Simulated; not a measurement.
Coherent X-ray form factor from a spherical all-electron density. All-electron calculation, Dirac Kohn-Sham, PBE, spin-unpolarised, spherical densities, finite nucleus; Fermi nuclear charge, rms radius of each element as measured or else 0.836 A^(1/3) + 0.57 fm. Program: a radial shooting solver on a logarithmic mesh with Libxc functionals.

sin(theta)/lambda (1/angstrom),f0 (electrons)
0.05,82.860
0.1,79.850
0.15,75.851
0.2,71.623
0.25,67.555
0.3,63.762
0.4,56.955
0.5,51.051
0.6,45.982
0.8,37.967
1,31.857
1.25,25.827
1.5,21.277
2,15.939

The species is in the configuration that NIST lists as its ground one. Which atom or ion scatters so?

Answer. The astatine ion At+, [Hg] 6p4. Extrapolating in s^2 from the first two rows gives f0(0) = 83.9, near the electron count 84; among species with that count, the fall with angle is slower the higher Z, and the table is that of Z = 85; from so few rows the species is fixed only to a neighbour or two.

Run time: the run behind this needed 0.18 s on one thread (processor not recorded).
